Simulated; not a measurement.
Reaction (substitution at a C–Sb bond): `[CH3][Sb]([CH3])[SH]` + `N[SiH3]` → `CN[SiH3]` + `[CH3][SbH][SH]`

Program: an electronic-structure code. Geometries: PBE0-D4/def2-TZVP. ΔE: electronic, gas phase. CCSD(T)/CBS is the MP2 limit (def2-TZVPP, def2-QZVPP) plus CCSD(T) − MP2 in def2-TZVPP, frozen cores. This one scheme is used for every species. DFT in def2-TZVPP. def2 core potentials past Kr. For Sb outer-core shells are correlated without core-valence functions, which leaves a few kJ/mol of doubt a bond. One conformer a species, not always the lowest.

```tsv
species	B2PLYP energy (Eh)
`[CH3][Sb]([CH3])[SH]`	-718.52548
`N[SiH3]`	-347.13338
`CN[SiH3]`	-386.40781
`[CH3][SbH][SH]`	-679.22440
```

**Question.** Work out ΔE.

**Answer.** ΔE = (-386.40781) + (-679.22440) − (-718.52548) − (-347.13338) = 0.02665 Eh = +70.0 kJ/mol. CCSD(T)/CBS gives +78.3 kJ/mol.

Largest T1 diagnostic among the species: 0.012.

In def2-TZVPP, CCSD(T) changes the Hartree–Fock value by +14.3 kJ/mol (the triples alone add +2.4 kJ/mol) and MP2 changes it by +23.6 kJ/mol.

Wall times of runs on species here (7 to 11 atoms): PBE0-D4/def2-TZVPP single point (4 runs), 0.6 to 5.5 s each; PBE0-D4/def2-TZVP vibrational analysis (3 runs), 15 s to 2.8 min each. They ran on 2 to 4 threads of Arm Neoverse V1 or Arm Neoverse V2 (where recorded). Some hosts were shared, and the program was a development build.
